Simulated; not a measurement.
Reactions of `O[SiH2][GaH][Br]`.

Calculated with an electronic-structure code (gas phase, PBE0-D4/def2-TZVP geometries, no zero-point term in ΔE). CCSD(T)/CBS is the MP2 limit (def2-TZVPP, def2-QZVPP) plus CCSD(T) − MP2 in def2-TZVPP, frozen cores. This one scheme is used for every species. DFT in def2-TZVPP. For Br, Ga outer-core shells are correlated without core-valence functions, which leaves a few kJ/mol of doubt a bond. Scalar relativity is left out up to krypton. Each species was taken in one conformer, which may not be the lowest.

| reaction | PBE-D4 (kJ/mol) | PBE0-D4 (kJ/mol) |
| --- | --- | --- |
| `O[SiH2][GaH][Br]` + CH₄ → `C[SiH2][GaH][Br]` + H₂O | 74 | 76 |
| `O[SiH2][GaH][Br]` + CH₃OH → `C[O][GaH][Br]` + silanol | -38 | -38 |
| `O[SiH2][GaH][Br]` → `[GaH2][Br]` + `O[SiH]` | 201 | 211 |
| `O[SiH2][GaH][Br]` + NH₃ → `[NH2][GaH][SiH2]O` + HBr | 93 | 99 |
| `O[SiH2][GaH][Br]` + SiH₄ → `O[SiH2][GaH][SiH3]` + HBr | 116 | 123 |
| `O[SiH2][GaH][Br]` + HBr → `[Br][GaH][Br]` + silanol | -101 | -110 |
| `O[SiH2][GaH][Br]` + H₂O → `O[SiH2][GaH][OH]` + HBr | 66 | 76 |
| `O[SiH2][GaH][Br]` → `[SiH3][O][GaH][Br]` | -48 | -53 |
| `O[SiH2][GaH][Br]` + H–F → `[F][GaH][Br]` + silanol | -61 | -62 |
| `O[SiH2][GaH][Br]` + `N[Si](N)(O)Cl` → `O[SiH2][GaH][OH]` + `N[Si](N)(Cl)Br` | 73 | 84 |

(1) Give the CCSD(T)/CBS values in the same order. (An estimate is asked.)

Largest T1 diagnostic: 0.016, for `O[SiH]`.

Answers

(1) The calculation gave: 80, -53, 198, 90, 130, -117, 72, -68, -70, 83 kJ/mol.

Wall-clock times of runs on species here (2 to 11 atoms): PBE-D4/def2-TZVPP single point (21 runs), 0.2 to 4.7 s each on 2 to 4 threads; PBE0-D4/def2-TZVP vibrational analysis (19 runs), 0.8 s to 3.1 min each on 2 to 4 threads, plus one NVIDIA H100 GPU for one of the runs. They ran on various AMD EPYC and Arm Neoverse processors (where recorded). Some hosts and some GPUs were shared with other jobs. The program was a development build.
